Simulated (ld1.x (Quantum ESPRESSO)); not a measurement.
neptunium: RRKJ pseudisation with LDA (PZ), fully relativistic reference atom.

Np (Z = 93), norm-conserving RRKJ (Kleinman–Bylander form), made with ld1.x (Quantum ESPRESSO) 7.5 (LDA (PZ), fully relativistic). Core [Xe] 4f14 5d10, reference 5f4 6s2 6p6 6d2 7s1 7p0. Waves: 6s (bound): rc 1.60 bohr; 6d (bound): rc 4.20 bohr; 5f (bound): rc 1.15 bohr; 6p (bound): rc 2.65 bohr. Local part: the p channel. Core correction: a·sin(br)/r model core, default radius (core density twice the valence density).

Open shells are filled in proportion to 2j + 1 (rel_dist='average').

Occupied shells without a wave of their own: 7s. They enter only through the test configuration that unscreens the potential, and ld1.x also counts them in the model core charge.

(1) Does the generator finish with these settings?

Results:

(1) No. ld1.x (Quantum ESPRESSO) 7.5 stopped with "compute_chi: n is too large": the Bessel-function wave could not be built (negative determinant in compute_phi), and the routine for χ then failed on it.

Cost: the run behind this lasted 0.34 s of wall time on one thread (processor not recorded).
